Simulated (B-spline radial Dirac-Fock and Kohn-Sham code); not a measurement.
Model: ΔSCF Dirac-Fock with Breit, self-energy and vacuum polarisation, finite nucleus, configuration average. Program: a radial atomic solver. Electron correlation is not included.

**Question.** Identify the element and charge state from the binding energies below (tabulated ground configuration; the least bound level is included).

| level | binding energy (eV) |
| --- | --- |
| L1 | 4463.6 |
| L3 | 3950.4 |
| M1 | 1041.9 |
| M2 | 918.7 |
| M5 | 656.0 |
| N2 | 275.5 |
| N4,5 | 199.6 |

**Answer.** In¹⁰⁺: Z = 49 with 39 electrons, [Kr] 4d3.

**Question.** Identify the element and charge state from the binding energies below (tabulated ground configuration; the least bound level is included).

| level | binding energy (eV) |
| --- | --- |
| 2s | 1326.0 |
| 2p1/2 | 1178.1 |
| 2p3/2 | 1158.0 |
| 3s | 320.8 |
| 3p1/2 | 270.3 |
| 3p3/2 | 267.1 |
| 3d | 195.6 |

**Answer.** Cu⁸⁺: Z = 29 with 21 electrons, [Ar] 3d3.

**Question.** Identify the element and charge state from the binding energies below (tabulated ground configuration; the least bound level is included).

```csv
level,binding energy (eV)
L1,19426.8
L3,16146.1
M1,6216.2
M5,4679.6
N1,2722.4
N2,2578.9
"N4,5",2153.0
```

**Answer.** At⁴²⁺: Z = 85 with 43 electrons, [Kr] 4d7.

**Question.** Identify the element and charge state from the binding energies below (tabulated ground configuration; the least bound level is included).

```tsv
level	binding energy (eV)
K	88396.0
M3	3455.2
M4	2971.8
N5	789.1
N6	513.7
N7	508.7
O2,3	421.6
```

**Answer.** Pb¹⁷⁺: Z = 82 with 65 electrons, [Kr] 4d10 4f14 5s2 5p3. The hydrogen-like estimate √(E/Ry) = 80.6 for the K level lies 1.4 below Z (screening lowers it, relativity raises it); the outermost level, at 421.6 eV, fixes the charge.

Values without a named source are computed, but for edge energies of neutral atoms, which are taken from tables.
